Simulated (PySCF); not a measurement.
PySCF input for CH₃BO, SMILES [O+]#C[BH3-], PBE/def2-TZVPD. Coordinates come from a B3LYP-D3(BJ)/def2-TZVP optimisation.

```python
import numpy as np
from pyscf import gto, scf, dft, lo
from pyscf.data import radii
from pyscf.prop.polarizability import rks as pol

mol = gto.M(
    atom='''
    B    -0.00000000   -0.00000000   -1.33557350
    H     1.01040351    0.58335674   -1.64302505
    H    -1.01040351    0.58335674   -1.64302505
    H    -0.00000000   -1.16671348   -1.64302506
    C     0.00000000    0.00000000    0.18409639
    O    -0.00000000   -0.00000000    1.31279554
    ''',
    basis='def2-TZVPD',
    charge=0,
    spin=0,
    symmetry=True,
    max_memory=1600,
    verbose=4,
)
mf = dft.RKS(mol, xc='pbe').density_fit(auxbasis='def2-universal-jkfit')
mf.grids.level = 3
mf.conv_tol = 1e-10
mf.max_cycle = 100
mf.kernel()
mf.analyze()

# [left out here: the lines that compute and print the populations, bond orders and multipoles]
```

Program output:

```
PySCF version 2.14.0

[INPUT] verbose = 4
[INPUT] num. atoms = 6
[INPUT] num. electrons = 22
[INPUT] charge = 0
[INPUT] spin (= nelec alpha-beta = 2S) = 0
[INPUT] symmetry True subgroup None
[INPUT] Mole.unit = angstrom
[INPUT] Symbol           X                Y                Z      unit          X                Y                Z       unit  Magmom
[INPUT]  1 B      0.000000000000   0.000000000000  -1.335573500000 AA    0.000000000000   0.000000000000  -2.523868134227 Bohr   0.0
[INPUT]  2 H      1.010403510000   0.583356740000  -1.643025050000 AA    1.909385909199   1.102384471519  -3.104867360300 Bohr   0.0
[INPUT]  3 H     -1.010403510000   0.583356740000  -1.643025050000 AA   -1.909385909199   1.102384471519  -3.104867360300 Bohr   0.0
[INPUT]  4 H      0.000000000000  -1.166713480000  -1.643025060000 AA    0.000000000000  -2.204768943038  -3.104867379197 Bohr   0.0
[INPUT]  5 C      0.000000000000   0.000000000000   0.184096390000 AA    0.000000000000   0.000000000000   0.347891757621 Bohr   0.0
[INPUT]  6 O      0.000000000000   0.000000000000   1.312795540000 AA    0.000000000000   0.000000000000   2.480824028150 Bohr   0.0

nuclear repulsion = 56.6981718089588
point group symmetry = C3v, use subgroup Cs
symmetry origin: [0.00000000e+00 0.00000000e+00 1.61486985e-16]
symmetry axis x: [-1.61307252e-09  1.00000000e+00 -4.02782415e-10]
symmetry axis y: [0.00000000e+00 4.02782415e-10 1.00000000e+00]
symmetry axis z: [ 1.00000000e+00  1.61307252e-09 -6.49717244e-19]
num. orbitals of irrep A' = 93
num. orbitals of irrep A" = 48
number of shells = 55
number of NR pGTOs = 192
number of NR cGTOs = 141
basis = def2-TZVPD
ecp = {}


[settings echo left out]
init E= -140.033559400876
HOMO (A') = -0.382464504814774  LUMO (A") = -0.10290968574789  gap/eV = 7.60707
cycle= 1 E= -139.747424059647  delta_E= 0.286  |g|= 0.677  |ddm|= 1.92
HOMO (A") = -0.238749133457297  LUMO (A") = -0.0849616848457318  gap/eV = 4.18477
cycle= 2 E= -139.364072795262  delta_E= 0.383  |g|= 1.58  |ddm|= 1.06
HOMO (A") = -0.269620661205367  LUMO (A") = -0.0786293077651031  gap/eV = 5.19714
cycle= 3 E= -139.8236100959  delta_E= -0.46  |g|= 0.319  |ddm|= 0.722
HOMO (A") = -0.307988868696893  LUMO (A") = -0.0810542657193783  gap/eV = 6.17521
cycle= 4 E= -139.848563868817  delta_E= -0.025  |g|= 0.108  |ddm|= 0.248
HOMO (A") = -0.306388779037719  LUMO (A") = -0.0956924326148425  gap/eV = 5.73334
cycle= 5 E= -139.851390477735  delta_E= -0.00283  |g|= 0.03  |ddm|= 0.0781
HOMO (A") = -0.304685336007993  LUMO (A") = -0.0905204014595397  gap/eV = 5.82772
cycle= 6 E= -139.851668617452  delta_E= -0.000278  |g|= 0.00589  |ddm|= 0.0249
HOMO (A") = -0.304172627794548  LUMO (A") = -0.0907417193968089  gap/eV = 5.80775
cycle= 7 E= -139.851680342325  delta_E= -1.17e-05  |g|= 0.000451  |ddm|= 0.00485
HOMO (A") = -0.304184831263764  LUMO (A") = -0.0907145590253974  gap/eV = 5.80882
cycle= 8 E= -139.851680409485  delta_E= -6.72e-08  |g|= 7.81e-05  |ddm|= 0.000418
HOMO (A") = -0.304187331468616  LUMO (A") = -0.0907145779842609  gap/eV = 5.80889
cycle= 9 E= -139.851680410561  delta_E= -1.08e-09  |g|= 2.79e-06  |ddm|= 6.1e-05
HOMO (A") = -0.304186989262144  LUMO (A") = -0.090714654811391  gap/eV = 5.80888
cycle= 10 E= -139.851680410563  delta_E= -2.47e-12  |g|= 6.11e-07  |ddm|= 3.73e-06
HOMO (A") = -0.304187139133336  LUMO (A") = -0.0907146604440416  gap/eV = 5.80888
Extra cycle  E= -139.851680410562  delta_E= 7.39e-13  |g|= 1.37e-06  |ddm|= 1.17e-06
converged SCF energy = -139.851680410562
**** SCF Summaries ****
Total Energy =                        -139.851680410562238
Nuclear Repulsion Energy =              56.698171808958783
One-electron Energy =                 -300.626631396068888
Two-electron Energy =                  104.076779176547845
Two-electron Coulomb Energy =          123.003160645037781
DFT Exchange-Correlation Energy =      -18.926381468489939
HOMO-LUMO gap [eV] =                     5.808882022260602
Wave-function symmetry = A'
occupancy for each irrep:     A'   A"
                               9    2
**** MO energy ****
MO #1 (A' #1), energy= -18.8750678977807 occ= 2
MO #2 (A' #2), energy= -10.0380730792368 occ= 2
MO #3 (A' #3), energy= -6.46661110311316 occ= 2
MO #4 (A' #4), energy= -1.09979302978957 occ= 2
MO #5 (A' #5), energy= -0.593300980838055 occ= 2
MO #6 (A' #6), energy= -0.504724500107425 occ= 2
MO #7 (A' #7), energy= -0.461766802171187 occ= 2
MO #8 (A" #1), energy= -0.461766788146691 occ= 2
MO #9 (A' #8), energy= -0.357588352952643 occ= 2
MO #10 (A' #9), energy= -0.304187277035854 occ= 2
MO #11 (A" #2), energy= -0.304187139133336 occ= 2
MO #12 (A" #3), energy= -0.0907146604440416 occ= 0
MO #13 (A' #10), energy= -0.0907142216251735 occ= 0
MO #14 (A' #11), energy= -0.0127740759690873 occ= 0
MO #15 (A' #12), energy= 0.0271704911894695 occ= 0
MO #16 (A" #4), energy= 0.0476544212695275 occ= 0
MO #17 (A' #13), energy= 0.0476582524582443 occ= 0
MO #18 (A' #14), energy= 0.0582028334151803 occ= 0
[...]
MO #112 (A" #39), energy= 2.95459064593663 occ= 0
MO #113 (A' #74), energy= 2.95459105039986 occ= 0
MO #114 (A" #40), energy= 3.05775263553164 occ= 0
MO #115 (A' #75), energy= 3.05775474946842 occ= 0
MO #116 (A' #76), energy= 3.26726683613754 occ= 0
MO #117 (A" #41), energy= 3.26774349161111 occ= 0
MO #118 (A' #77), energy= 3.2677449467834 occ= 0
MO #119 (A' #78), energy= 3.35876213116137 occ= 0
MO #120 (A" #42), energy= 3.39668868433581 occ= 0
MO #121 (A' #79), energy= 3.39668902080764 occ= 0
MO #122 (A' #80), energy= 3.56629141111546 occ= 0
MO #123 (A" #43), energy= 3.92933582332813 occ= 0
MO #124 (A' #81), energy= 3.92933747742021 occ= 0
MO #125 (A' #82), energy= 4.27048136963862 occ= 0
MO #126 (A' #83), energy= 4.54280282498548 occ= 0
MO #127 (A" #44), energy= 4.94080822160333 occ= 0
MO #128 (A' #84), energy= 4.94110461232282 occ= 0
MO #129 (A" #45), energy= 5.421538070428 occ= 0
MO #130 (A' #85), energy= 5.42154094183446 occ= 0
MO #131 (A' #86), energy= 6.23518146185467 occ= 0
MO #132 (A" #46), energy= 6.23519776694526 occ= 0
MO #133 (A" #47), energy= 6.34959280946099 occ= 0
MO #134 (A' #87), energy= 6.34959445988811 occ= 0
MO #135 (A' #88), energy= 6.52195700988053 occ= 0
MO #136 (A" #48), energy= 6.67409796998293 occ= 0
MO #137 (A' #89), energy= 6.6740983302641 occ= 0
MO #138 (A' #90), energy= 7.07718716807487 occ= 0
MO #139 (A' #91), energy= 14.9541370772227 occ= 0
MO #140 (A' #92), energy= 22.8794319348139 occ= 0
MO #141 (A' #93), energy= 43.6683431274944 occ= 0
 ** Mulliken pop on meta-lowdin orthogonal AOs  **
 ** Mulliken pop  **
pop of  0 B 1s            1.99961
pop of  0 B 2s            0.84480
pop of  0 B 3s            0.00324
pop of  0 B 4s            0.00083
pop of  0 B 5s            0.00107
pop of  0 B 6s            0.00012
pop of  0 B 2px           0.98347
pop of  0 B 2py           0.98347
pop of  0 B 2pz           0.75054
pop of  0 B 3px           0.00423
pop of  0 B 3py           0.00423
pop of  0 B 3pz           0.00437
pop of  0 B 4px           0.00007
pop of  0 B 4py           0.00007
pop of  0 B 4pz           0.00448
pop of  0 B 3dxy          0.00124
pop of  0 B 3dyz          0.00054
pop of  0 B 3dz^2         0.00209
pop of  0 B 3dxz          0.00054
pop of  0 B 3dx2-y2       0.00124
pop of  0 B 4dxy          0.00014
pop of  0 B 4dyz          0.00032
pop of  0 B 4dz^2         0.00030
pop of  0 B 4dxz          0.00032
pop of  0 B 4dx2-y2       0.00014
pop of  0 B 5dxy          0.00001
pop of  0 B 5dyz          0.00032
pop of  0 B 5dz^2         0.00197
pop of  0 B 5dxz          0.00032
pop of  0 B 5dx2-y2       0.00001
pop of  0 B 4f-3          0.00069
pop of  0 B 4f-2          0.00000
pop of  0 B 4f-1          0.00012
pop of  0 B 4f+0          0.00075
pop of  0 B 4f+1          0.00012
pop of  0 B 4f+2          0.00000
pop of  0 B 4f+3          0.00000
pop of  1 H 1s            0.92088
pop of  1 H 2s            0.00276
pop of  1 H 3s            0.00096
pop of  1 H 2px           0.00049
pop of  1 H 2py           0.00029
pop of  1 H 2pz           0.00048
pop of  1 H 3px           0.00032
pop of  1 H 3py           0.00063
pop of  1 H 3pz           0.00069
pop of  2 H 1s            0.92088
pop of  2 H 2s            0.00276
pop of  2 H 3s            0.00096
pop of  2 H 2px           0.00049
pop of  2 H 2py           0.00029
pop of  2 H 2pz           0.00048
pop of  2 H 3px           0.00032
pop of  2 H 3py           0.00063
pop of  2 H 3pz           0.00069
pop of  3 H 1s            0.92087
pop of  3 H 2s            0.00276
pop of  3 H 3s            0.00096
pop of  3 H 2px           0.00018
pop of  3 H 2py           0.00060
pop of  3 H 2pz           0.00048
pop of  3 H 3px           0.00078
pop of  3 H 3py           0.00017
pop of  3 H 3pz           0.00069
pop of  4 C 1s            1.99985
pop of  4 C 2s            1.07399
pop of  4 C 3s            0.01057
pop of  4 C 4s            0.00142
pop of  4 C 5s            0.00041
pop of  4 C 6s            0.00018
pop of  4 C 2px           0.69122
pop of  4 C 2py           0.69122
pop of  4 C 2pz           0.98496
pop of  4 C 3px           0.00499
pop of  4 C 3py           0.00499
pop of  4 C 3pz           0.01044
pop of  4 C 4px           0.00017
pop of  4 C 4py           0.00017
pop of  4 C 4pz           0.00229
pop of  4 C 3dxy          0.00011
pop of  4 C 3dyz          0.00223
pop of  4 C 3dz^2         0.00270
pop of  4 C 3dxz          0.00223
pop of  4 C 3dx2-y2       0.00011
pop of  4 C 4dxy          0.00005
pop of  4 C 4dyz          0.00154
pop of  4 C 4dz^2         0.00033
pop of  4 C 4dxz          0.00154
pop of  4 C 4dx2-y2       0.00005
pop of  4 C 5dxy          0.00001
pop of  4 C 5dyz          0.00048
pop of  4 C 5dz^2         0.00029
pop of  4 C 5dxz          0.00048
pop of  4 C 5dx2-y2       0.00001
pop of  4 C 4f-3          0.00000
pop of  4 C 4f-2          0.00001
pop of  4 C 4f-1          0.00090
pop of  4 C 4f+0          0.00310
pop of  4 C 4f+1          0.00090
pop of  4 C 4f+2          0.00001
pop of  4 C 4f+3          0.00000
pop of  5 O 1s            1.99993
pop of  5 O 2s            1.63166
pop of  5 O 3s            0.00870
pop of  5 O 4s            0.00045
pop of  5 O 5s            0.00033
pop of  5 O 6s            0.00020
pop of  5 O 2px           1.44629
pop of  5 O 2py           1.44629
pop of  5 O 2pz           1.55755
pop of  5 O 3px           0.00415
pop of  5 O 3py           0.00415
pop of  5 O 3pz           0.00207
pop of  5 O 4px           0.00005
pop of  5 O 4py           0.00005
pop of  5 O 4pz           0.00059
pop of  5 O 5px           0.00000
pop of  5 O 5py           0.00000
pop of  5 O 5pz           0.00014
pop of  5 O 3dxy          0.00000
pop of  5 O 3dyz          0.00351
pop of  5 O 3dz^2         0.01335
pop of  5 O 3dxz          0.00351
pop of  5 O 3dx2-y2       0.00000
pop of  5 O 4dxy          0.00000
pop of  5 O 4dyz          0.00001
pop of  5 O 4dz^2         0.00205
pop of  5 O 4dxz          0.00001
pop of  5 O 4dx2-y2       0.00000
pop of  5 O 5dxy          0.00000
pop of  5 O 5dyz          0.00043
pop of  5 O 5dz^2         0.00019
pop of  5 O 5dxz          0.00043
pop of  5 O 5dx2-y2       0.00000
pop of  5 O 4f-3          0.00000
pop of  5 O 4f-2          0.00000
pop of  5 O 4f-1          0.00027
pop of  5 O 4f+0          0.00114
pop of  5 O 4f+1          0.00027
pop of  5 O 4f+2          0.00000
pop of  5 O 4f+3          0.00000
 [note: PySCF takes these on meta-Lowdin orbitals]
 ** Mulliken atomic charges  **
charge of    0B =     -0.59579
charge of    1H =      0.07251
charge of    2H =      0.07251
charge of    3H =      0.07252
charge of    4C =      0.50605
charge of    5O =     -0.12780
Dipole moment(X, Y, Z, Debye): -0.00000,  0.00002,  1.23021
Mulliken charges [-0.3208  0.0319  0.0319  0.032   0.335  -0.1099] spin [0. 0. 0. 0. 0. 0.]
lowdin charges [-0.3124  0.054   0.054   0.054  -0.114   0.2645] spin [0. 0. 0. 0. 0. 0.]
meta_lowdin charges [-0.5958  0.0725  0.0725  0.0725  0.506  -0.1278] spin [0. 0. 0. 0. 0. 0.]
IAO charges [-0.5698  0.0736  0.0736  0.0736  0.4976 -0.1485] spin [0. 0. 0. 0. 0. 0.]
bond order B1-H2: Mayer 0.864, Wiberg (Lowdin) 0.759
bond order B1-H3: Mayer 0.864, Wiberg (Lowdin) 0.759
bond order H2-H3: Mayer -0.001, Wiberg (Lowdin) 0.116
bond order B1-H4: Mayer 0.864, Wiberg (Lowdin) 0.759
bond order H2-H4: Mayer -0.001, Wiberg (Lowdin) 0.116
bond order H3-H4: Mayer -0.001, Wiberg (Lowdin) 0.116
bond order B1-C5: Mayer 1.109, Wiberg (Lowdin) 1.428
bond order H2-C5: Mayer 0.105, Wiberg (Lowdin) 0.275
bond order H3-C5: Mayer 0.105, Wiberg (Lowdin) 0.275
bond order H4-C5: Mayer 0.105, Wiberg (Lowdin) 0.275
bond order B1-O6: Mayer 0.081, Wiberg (Lowdin) 0.422
bond order C5-O6: Mayer 2.370, Wiberg (Lowdin) 3.253
dipole / D [0.     0.     1.2302] traceless quadrupole (Buckingham) / D A [[ 1.5646 -0.     -0.    ]
 [-0.      1.5646  0.    ]
 [-0.      0.     -3.1292]]
ESP charges [-0.3532  0.0188  0.0188  0.0191  0.4453 -0.1488]
Isotropic polarizability 35.0486119736
Polarizability anisotropy 18.6363077289
```

Self-consistency was reached.

Cost: very roughly 16 core-seconds.
